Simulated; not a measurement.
Li2+, configuration 1s1.

Calculated with a radial shooting solver on a logarithmic mesh with Libxc functionals: non-relativistic Kohn-Sham, PBEsol, spin-polarised, spherical densities, point nucleus; open shells are filled with parallel spins first.

Energy parts (eV):
part                    energy
total                 -121.090
kinetic                120.864
electron-nucleus      -243.296
Hartree                 25.247
exchange-correlation   -23.905

Orbitals (lengths in bohr, moments of r in powers of bohr; r(max) is where P^2 peaks):
\begin{tabular}{lrrr}
orbital & occ. & eigenvalue (eV) & r(max) \\ \hline
1s up & 1 & -102.8210 & 0.3334 \\
\end{tabular}

The highest occupied level is 1s up at -102.82 eV. The spin density at the nucleus is 8.573 e/bohr^3 (1s 8.573), a Fermi contact field of 449 T. The density falls to 0.001 e/bohr^3 at r = 1.53 bohr. Spin moment in Bohr magnetons: 1. Virial ratio -V/T = 2.00187. For comparison, the ionisation energy in NIST's Atomic Spectra Database is 122.45 eV (theoretical). In exact Kohn-Sham theory the highest level is minus the ionisation energy, but local and semilocal functionals leave it too shallow, through self-interaction and a potential that decays too fast; potentials with the right tail come closer. The electron density at the nucleus is 8.573 e/bohr^3. Summed over all electrons, <r^2> = 0.3442 bohr^2, which gives a Langevin (diamagnetic) susceptibility term of -0.273 x 10^-6 cm^3/mol.

Timing: the run behind this took 0.04 s on one thread (processor not recorded).
